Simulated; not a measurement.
Compare A (`S[CH2][GeH2][Cl]`) with its isomer B (`[CH3][GeH]([SH])[Cl]`).

Gas-phase electronic energies from the program, PBE0-D4/def2-TZVP geometries. CBS: MP2 limit from def2 TZ/QZ plus the TZ coupled-cluster correction, frozen cores. DFT in def2-TZVPP. B3LYP here is the variant with VWN-RPA as its local correlation; programs differ in this. For Ge outer-core shells are correlated without core-valence functions, which leaves a few kJ/mol of doubt a bond. Scalar relativity is left out up to krypton. Each species was taken in one conformer, which may not be the lowest.

(1) Which is lower in electronic energy at CCSD(T)/CBS, and by how much? (Estimate.)

(2) Give E(B) − E(A) in kJ/mol with CCSD(T)/def2-TZVPP, HF/def2-TZVPP, B3LYP-D4, MP2/def2-TZVPP, LDA (SPW92), PBE0-D4, CCSD(T)/def2-SVP. (Best estimate.)

(3) Does the order hold for the free energy at 298.15 K (harmonic terms from PBE0-D4)? (Estimate.)

Largest T1 diagnostic: 0.010.

Results:

(1) Computed: B, by 111.9 kJ/mol.

(2) Computed: CCSD(T)/def2-TZVPP -114.1, HF/def2-TZVPP -118.7, B3LYP-D4 -113.9, MP2/def2-TZVPP -117.2, LDA (SPW92) -106.2, PBE0-D4 -114.3, CCSD(T)/def2-SVP -107.2. None reverses the order clearly.

(3) Computed: Yes: G(B) − G(A) = -108.9 kJ/mol, for one conformer each.

Leaving LDA and LC-ωPBE aside and taking each functional with its dispersion term where it has one, the values, not all of them listed here, spread over 7.5 kJ/mol, from r2SCAN0-D4 to revPBE-D4. LDA lies +6.8 kJ/mol from PBE without D4. At CCSD(T), def2-SVP lies +4.7 kJ/mol from the extrapolated value and def2-TZVPP −2.3 kJ/mol.

Wall times of runs on species here (9 atoms): revPBE-D4/def2-TZVPP single point (2 runs), 1.8 to 3 s each on 2 to 4 threads; PBE0-D4/def2-TZVP vibrational analysis (2 runs), 33 to 79 s each on 2 to 4 threads, plus one NVIDIA H100 GPU for one of the runs. The processor was AMD EPYC 7R13 (where recorded). Some hosts and some GPUs were shared, and the program was a development build.
